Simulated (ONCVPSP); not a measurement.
**Scattering properties, ONCV potential for Tm (Z = 69)**

thulium, optimised norm-conserving Vanderbilt (ONCV), made with ONCVPSP 4.0.1 (PBEsol, fully relativistic). Core [Kr] 4d10, reference 4f13 5s2 5p6 6s2. Waves: 5s+6s: rc 2.25 bohr, ncon 3, nbas 7, qcut 5.5 1/bohr, 2 projectors; 5p: rc 1.80 bohr, ncon 5, nbas 9, qcut 8.9 1/bohr, 2 projectors, debl 1.9 Ha; d scattering state at 0.28 Ha: rc 2.35 bohr, ncon 4, nbas 8, qcut 3.8 1/bohr, 3 projectors, debl 3.6 Ha; 4f: rc 1.15 bohr, ncon 3, nbas 7, qcut 17.7 1/bohr, 1 projector. Local part: polynomial inside 0.90 bohr (lpopt 5, dvloc0 3 Ha). Core correction: Teter function, fcfact 3.5, rcfact 1.25.

Open shells are filled in proportion to 2j + 1.

In the d channel the program set the typed energies aside and used 0.050, 3.650, 7.250 Ha (j = l + 1/2; the other j can differ).

The phase is arctan(r·R′/R) of the radial function R(r), unwrapped; energies in Ha, scanned from -3 to 5 Ha. A pole is an energy at which the radial function vanishes at the test radius. The pseudo phase is shifted by a multiple of π to meet the all-electron one at the reference energy, and phase errors are pseudo minus all-electron; the curves can meet again beyond the range given. Levels narrower than the energy grid can be missing from the lists of poles.

```tsv
channel	radius (bohr)	reference energy (Ha)	poles, all-electron	poles, pseudo	unbroken range about the reference energy with phases within 0.05 rad	phase error 1 Ha above the reference energy (rad)
s	2.28	-0.14	-1.84, 2.97	-1.84, 2.90	below 4.3	-0.001
p3/2	1.83	-0.93	0.14	0.14	below 4.7	-0.000
p1/2	1.83	-1.14	-0.30	-0.30	the whole range	-0.000
d5/2	2.39	0.05	0.80	0.80	the whole range	+0.002
d3/2	2.39	0.05	0.75	0.76	below 2.1	+0.007
f7/2	1.17	-0.10	0.77	0.80	below 2.5	+0.010
f5/2	1.17	-0.14	0.70	0.73	below 2.3	+0.011
```

Note: ghosts flagged at negative energy: s at -118.1 eV, d5/2 at -5856.5 eV, d3/2 at -122.7 eV; GHOST(+) flagged for p3/2 at 142.0 eV, p1/2 at 194.5 eV. A true bound ghost makes a file unfit for plane-wave use.

Phases in the p1/2 channel:

```
E (Ha)  all-electron  pseudo
 -2.98         1.121   1.121
 -2.76         1.060   1.060
 -2.54         0.972   0.971
 -2.32         0.834   0.834
 -2.10         0.600   0.600
 -1.88         0.184   0.183
 -1.66        -0.406  -0.406
 -1.44        -0.888  -0.888
 -1.22        -1.167  -1.167
 -1.00        -1.330  -1.330
 -0.78        -1.433  -1.433
 -0.56        -1.507  -1.507
 -0.34        -1.563  -1.563
 -0.12        -1.609  -1.609
  0.10        -1.649  -1.649
  0.32        -1.687  -1.687
  0.54        -1.724  -1.724
  0.76        -1.762  -1.762
  0.98        -1.803  -1.803
  1.20        -1.850  -1.850
  1.42        -1.906  -1.906
  1.64        -1.977  -1.977
  1.86        -2.071  -2.071
  2.08        -2.203  -2.203
  2.30        -2.398  -2.399
  2.52        -2.692  -2.696
  2.74        -3.095  -3.103
  2.96        -3.517  -3.527
  3.18        -3.844  -3.853
  3.40        -4.062  -4.071
  3.62        -4.207  -4.214
  3.84        -4.306  -4.314
  4.06        -4.378  -4.385
  4.28        -4.433  -4.440
  4.50        -4.475  -4.483
  4.72        -4.510  -4.517
  4.94        -4.538  -4.546
```

The ONCVPSP run behind this took 7.8 s (wall time) on one thread (processor not recorded).
